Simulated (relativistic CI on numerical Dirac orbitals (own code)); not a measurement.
Radial Dirac CI calculation of Lv XLIV.

Command:

```sh
python run_levels.py task.json out
```

Input:

```
atom Lv  Z=116  charge=43  electrons=73
nucleus A=293  rms_radius_fm=6.1226
hamiltonian dirac-coulomb  breit=on  qed=on  c_scale=1
orbitals kli  potential=per-configuration
slater_scale 1
correlation none
mixing on
grid step=0.0125 r_max=4.6
scf mixing=0.1 start=previous max_iterations=150 tolerance=2e-08 node_fill=0.05
configurations
  [Xe] 4f14 5d5
end
```

Output:

```
SCF 1: [Xe] 4f14 5d5
 iter      energy (Ha)   residual   last orbital (Ha)
    1    -50956.741541   4.61e+00    -51.96240
    2    -51049.744143   3.75e+00    -53.24290
    3    -51251.383396   4.87e-01    -60.09322
    4    -51253.168046   5.12e-01    -61.46900
    5    -51254.519074   1.48e-01    -60.99958
    6    -51254.655068   4.52e-02    -60.77774
    7    -51254.664892   1.22e-02    -60.64670
    8    -51254.667588   3.93e-04    -60.67324
    9    -51254.667569   5.55e-04    -60.67657
   10    -51254.667503   9.65e-05    -60.67602
   11    -51254.667495   1.05e-05    -60.67575
   12    -51254.667497   5.78e-08    -60.67576
   13    -51254.667497   4.58e-08    -60.67576
   14    -51254.667497   1.07e-09    -60.67576
orbital energies (Ha): 4d5/2 -117.1250  4f5/2 -98.4471  4f7/2 -96.7790  5s -85.2873  5p1/2 -80.9539  5p3/2 -69.1652  5d3/2 -62.5349  5d5/2 -60.6758
configuration averages (Ha): Dirac-Coulomb, Breit, QED
  5d5                         -51254.667497   91.553940   64.557766
levels: no., configuration, term, J, E (cm-1), weight
   1 5d5                    2D   5/2              0.0  0.28
   2 5d5                    6S   5/2         352745.6  0.30
   3 5d5                    4G   7/2         387562.7  0.29
   4 5d5                    4D   3/2         392236.6  0.37
   5 5d5                    2H   11/2        395235.1  0.47
   6 5d5                    2G   9/2         410174.2  0.37
   7 5d5                    2D   5/2         421570.2  0.40
   8 5d5                    2F   7/2         433349.6  0.40
   9 5d5                    2S   1/2         434935.8  0.36
  10 5d5                    2D   3/2         488307.3  0.67
  11 5d5                    6S   5/2         735675.6  0.39
  12 5d5                    4D   7/2         764510.5  0.52
  13 5d5                    4G   11/2        768951.5  0.51
  14 5d5                    4G   9/2         773520.5  0.65
lowest total energy -51102.239189 Ha
end: converged
```

Against the reference input this run has: start potential previous, SCF mixing 0.1. The reference run ends at -51102.239189 Ha with Breit and QED terms. The change (start potential previous, SCF mixing 0.1) leaves the energy and the levels as they were.
